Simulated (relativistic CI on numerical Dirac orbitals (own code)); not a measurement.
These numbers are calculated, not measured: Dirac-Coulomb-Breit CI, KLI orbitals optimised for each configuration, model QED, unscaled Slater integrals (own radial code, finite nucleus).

CI space (outside the closed core [Ne]): 3s2 3p6 3d5, 3s2 3p5 3d6, 3s2 3p4 3d7, 3s 3p6 3d6, 3p6 3d7, 3s 3p5 3d7, 3s2 3p6 3d4 4s, 3s2 3p6 3d4 4p, 3s2 3p4 3d6 4s, 3s2 3p6 3d4 4d, 3s2 3p5 3d5 4s, 3s2 3p6 3d4 4f, 3s2 3p4 3d6 4p, 3s2 3p5 3d5 4p, 3s2 3p6 3d3 4s2, 3s 3p5 3d6 4s, 3s2 3p6 3d3 4s 4p, 3s 3p5 3d6 4p, 3s 3p6 3d5 4s, 3s2 3p5 3d4 4s2. Levels of other configurations are missing.

At this charge energies of transitions that change n are usually good to better than 1 %, and those within a shell (Δn = 0) to a few per cent.

Outline of the computed level scheme of No LXXX. Lowest level of each configuration: 3s2 3p6 3d5 2D_5/2 at 0.00 eV; 3s2 3p5 3d6 4G°_11/2 at 792.53 eV.

Some strong electric-dipole decays among the lowest 45 levels: 3s2 3p5 3d6 2D°_5/2 → 3s2 3p6 3d5 2D_5/2 (7.8e+12 s⁻¹); 3s2 3p5 3d6 2P°_3/2 → 3s2 3p6 3d5 2D_5/2 (6.7e+12 s⁻¹); 3s2 3p5 3d6 4D°_7/2 → 3s2 3p6 3d5 2D_5/2 (2.3e+12 s⁻¹); 3s2 3p5 3d6 4D°_7/2 → 3s2 3p6 3d5 2D_5/2 (6.7e+11 s⁻¹); 3s2 3p5 3d6 2P°_3/2 → 3s2 3p6 3d5 2D_5/2 (1.1e+11 s⁻¹); 3s2 3p5 3d6 2P°_1/2 → 3s2 3p6 3d5 4D_3/2 (4.5e+10 s⁻¹); 3s2 3p5 3d6 2D°_5/2 → 3s2 3p6 3d5 4G_7/2 (4.0e+10 s⁻¹); 3s2 3p5 3d6 4G°_11/2 → 3s2 3p6 3d5 2H_11/2 (3.7e+10 s⁻¹).

LS names give the leading component of a level, which can be under half, so a name can repeat, a term be missing and a line seem to break the LS rules.

Cost: the calculation behind this took 19 s of wall time on one thread (processor not recorded).
